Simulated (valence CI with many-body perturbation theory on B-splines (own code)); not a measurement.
Values are calculated unless marked as measured or tabulated.
## Bk XXXIII: what each term of the Hamiltonian does

Level of theory: valence CI with perturbative core correlation (CI+MBPT): five valence electrons over a frozen Dirac-Fock core [Kr] 4d10 4f14, a basis of 9 s, 9 p, 8 d, 6 f, 3 g, 1 h functions for each j, with the one-electron correlation potential Σ1 (screened to all orders), the two-electron term Σ2, the three-electron term Σ3, Breit, model QED; selected single and double excitations, second order for the rest (own B-spline code, finite nucleus).

No measured spectrum was set against this ion. As an estimate, large intervals hold to a few tenths of a per cent, small ones and those within an open d or f shell to about a per cent. The list stops below the first excitations out of the core.

Each rung adds one term. CI alone is the Dirac-Coulomb CI over the frozen core; QED comes last and gives the full result, which names the levels. Energies are above (5s^2 5p1/2^2 5p3/2) J=3/2 on the same rung, in cm⁻¹.

Levels are named by their leading jj configuration (3d3/2^4 stands for four electrons in 3d with j = 3/2), which in mixed levels can hold well under half, so a name can repeat and another be missing.

```tsv
Level	CI alone	Σ1	Σ2	Σ3	Breit	QED	Full
(5s^2 5p1/2 5p3/2^2) J=3/2	761991	+5919	+5216	+331	-8490	+324	765291
(5s^2 5p1/2 5p3/2^2) J=5/2	792206	+5938	+4361	+169	-8634	+319	794360
(5s^2 5p1/2 5p3/2^2) J=1/2	831063	+5972	+3061	+24	-8430	+320	832011
(5s^2 5p1/2^2 5d3/2) J=3/2	967663	+2507	+831	+82	-1641	-1778	967664
(5s^2 5p1/2^2 5d5/2) J=5/2	1148030	+3836	-2275	+193	-3869	-1536	1144380
(5s 5p1/2^2 5p3/2^2) J=5/2	1391930	+6080	+5347	+377	-3277	-6799	1393660
(5s 5p1/2^2 5p3/2^2) J=1/2	1474670	+6247	+1699	+123	-3235	-6835	1472670
(5s 5p1/2^2 5p3/2^2) J=3/2	1485960	+6303	-1842	+150	-3500	-6680	1480390
(5s^2 5p3/2^3) J=3/2	1598990	+11882	+8280	+229	-16920	+610	1603070
```

The middle columns are the shifts that each term adds.

Question: How does the ionisation energy move along the ladder, and which term matters most?

Answer: CI alone 1060.9, + Σ1 1063.1, + Σ2 1064.0, + Σ3 1063.8, + Breit 1063.0, + QED 1062.8 eV. The largest step is Σ1, 2.3 eV. NIST lists 1080 ± 50 eV (theoretical).

The calculation behind this took 2.9 min of wall time on one thread of Arm Neoverse V1. The host was shared, so the time is rough.
